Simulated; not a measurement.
Program: an electronic-structure code. Geometries: PBE0-D4/def2-TZVP. ΔE: electronic, gas phase. CCSD(T)/CBS adds triple-zeta CCSD(T) − MP2 to the extrapolated MP2 energy (def2 sets, frozen cores). DFT in def2-TZVPP. Each species was taken in one conformer, which may not be the lowest. Close contacts that the SMILES don't draw, and that count in the energies: H···B 1.34 Å in `BB[SiH2]O`.

`O[SiH2]O[SiH2][SiH3]` + `BBC=C` → `BB[SiH2]O` + `C=CO[SiH2][SiH3]`  (redistribution)

| level | ΔE (kJ/mol) |
| --- | --- |
| B2PLYP | 216.6 |
| PBE | 157.2 |
| PBE0 | 178.6 |
| HF/def2-TZVPP | 304.8 |
| SCS-MP2/def2-TZVPP | 223.4 |
| CCSD(T)/def2-TZVPP | 208.4 |
| MP2/def2-QZVPP | 203.9 |
| SCS-MP2/def2-QZVPP | 223.1 |

(1) What does CCSD(T)/CBS give? (An estimate is asked.)

Largest T1 diagnostic among the species: 0.013.

Results:

(1) Computed: +206.0 kJ/mol. The listed levels differ from it by 10.6, -48.8, -27.4, 98.8, 17.4, 2.4, -2.1, 17.1 kJ/mol.

From PBE to PBE0 (25 % exact exchange), in def2-TZVPP and without D4, ΔE moves by +21.3 kJ/mol. In def2-TZVPP, CCSD(T) changes the Hartree–Fock value by −96.4 kJ/mol (the triples alone add −15.8 kJ/mol) and MP2 changes it by −100.0 kJ/mol.

CCSD(T)/CBS has its own doubt, a few kJ/mol and more with outer-core shells, so smaller differences from it don't rank the levels.

Wall-clock times of runs on species here (10 to 13 atoms): PBE0-D4/def2-TZVPP single point (4 runs), 2.6 to 3.9 s each; PBE0-D4/def2-TZVP vibrational analysis (3 runs), 1.9 to 3.8 min each. They ran on 2 to 4 threads of various Arm Neoverse and Intel Xeon processors. The hosts were shared, so the times are rough. The program was a development build.
